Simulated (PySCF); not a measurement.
Constitutional and geometric isomers with formula C2H6O2. Gas-phase values, no solvent. One relaxed conformer stands for each flexible species; it need not be the lowest. Strings in code marks are SMILES.

Quantity: electronic energy of isomers of C2H6O2 relative to `CC(O)O` (O–C–O–H torsion 65°, O–C–O–H torsion 56°), in eV.

Case: `OCCO`. Geometry of `C(CO)O` (neutral, multiplicity 1, Å):

```xyz
10

O     -1.4515    -0.0822     0.8860
C     -0.6244     0.6129    -0.0120
C      0.4126    -0.3008    -0.6232
O      1.1899    -0.9260     0.3848
H     -0.8724    -0.6641     1.3913
H     -1.2636     1.0324    -0.7940
H     -0.1198     1.4563     0.4887
H     -0.0820    -1.1130    -1.1606
H      1.0411     0.2502    -1.3346
H      1.7701    -0.2656     0.7736
```

Question: What is the computed electronic energy of isomers of C2H6O2 relative to `CC(O)O` (O–C–O–H torsion 65°, O–C–O–H torsion 56°) (PBE-D3(BJ)/def2-TZVP // PBE0-D3(BJ)/def2-TZVP (PySCF))?

Answer: 0.48 eV.
